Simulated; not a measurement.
Species: the tantalum ion Ta52+. Configuration: [Ne] 3s2 3p4 3d3 4f2 (not the ground configuration). Calculated with a radial shooting solver on a logarithmic mesh with Libxc functionals: Dirac Kohn-Sham, PBE, spin-unpolarised, spherical densities, finite nucleus; open shells fill j = l - 1/2 first; Fermi nuclear charge, rms radius 5.3507 fm.

Spin-orbit splittings of the eigenvalues, e(l+1/2) - e(l-1/2), with zeta = 2 splitting/(2l+1) and mean radii in bohr:

shell	occ.	splitting (eV)	zeta (eV)	<r> j=l-1/2	<r> j=l+1/2
2p	6	1291	860.9	0.06432	0.07197
3p	4	322.0	214.7	0.1814	0.1934
3d	3	74.74	29.89	0.1665	0.1703
4p	0	119.3	79.52	0.3605	0.3771
4d	0	28.25	11.30	0.3558	0.3606
4f	2	10.40	2.971	0.3180	0.3202
5f	0	5.284	1.510	0.5693	0.5719

Cost: the calculation behind this took 0.1 s (wall time) on one thread (processor not recorded).
